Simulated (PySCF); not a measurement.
These compounds are isomers of formula C₆H₇O₃P.

A. `COC(=O)c1occ(C)p1`
B. SMILES COC(=O)c1ocpc1C
C. `O1C=PC(C(OC)=O)=C1C`

Spectrum 1. ¹H NMR (400 MHz, computed): δ 8.39 (m, 1H), 3.80 (s, 3H), 2.84 (s, 3H). ¹³C{¹H} NMR (computed): δ 185.2 (CH), 174.1 (C), 170.3 (C), 130.6 (C), 51.9 (CH3), 18.5 (CH3).

Spectrum 2. ¹H NMR (400 MHz, computed): δ 7.83 (m, 1H), 3.78 (s, 3H), 2.44 (m, 3H). ¹³C{¹H} NMR (computed): δ 187.8 (C), 163.6 (C), 153.7 (CH), 149.3 (C), 51.8 (CH3), 14.2 (CH3).

Spectrum 3. ¹H NMR (400 MHz, computed): δ 8.56 (m, 1H), 3.84 (s, 3H), 2.75 (m, 3H). ¹³C{¹H} NMR (computed): δ 188.5 (CH), 163.1 (C), 161.6 (C), 150.1 (C), 51.9 (CH3), 17.2 (CH3).

Method: geometry from PBE0-D3(BJ)/def2-SVP, shieldings: GIAO PBE0/pcSseg-1, in PySCF (equivalent nuclei averaged, no relativistic terms, isolated molecule, one computed conformer).

References, each an isolated molecule treated in the same way: TMS for ¹H and ¹³C. Splittings of carbon signals by F and P are missing where no couplings were computed. Where no couplings were computed, multiplicities follow the n + 1 count of equivalent neighbours, and m marks all less simple cases (inequivalent or close neighbours, rings, F or P nearby). Shifts are as computed. Against solution values, carbons near 30 ppm lie about +2 ppm off and those near 130 ppm about +5 ppm (rms about the fit 1.9 ppm; single classes can miss by 10 ppm). Of 1328 compounds with measured shifts, 309 miss one by over three times the rms of a fit or turn the order of signals round; such compounds aren't used in these exercises. Signals without a measured value on file couldn't be tested in this way; 1H shifts scatter by 0.2 ppm about their fit, and single ones miss by 0.5 ppm.

Task: Which spectrum belongs to which compound?

Result: 1–C, 2–A, 3–B.

- Spectrum 1 (C): 6 ¹³C signals; δC 170.3 is an ester carbonyl carbon; δC 51.9 is a methyl carbon bonded to O.
- Spectrum 2 (A): 6 ¹³C signals; δC 163.6 is an ester carbonyl carbon; δC 51.8 is a methyl carbon bonded to O.
- Spectrum 3 (B): 6 ¹³C signals; δC 163.1 is an ester carbonyl carbon; δC 51.9 is a methyl carbon bonded to O.

Time and hardware: 3 timed runs behind this (PBE0/pcSseg-1 NMR shielding; inputs of 17 atoms) needed 36 to 42 s of wall time each, on one thread of Arm Neoverse V2. The hosts were shared, so the times are rough.
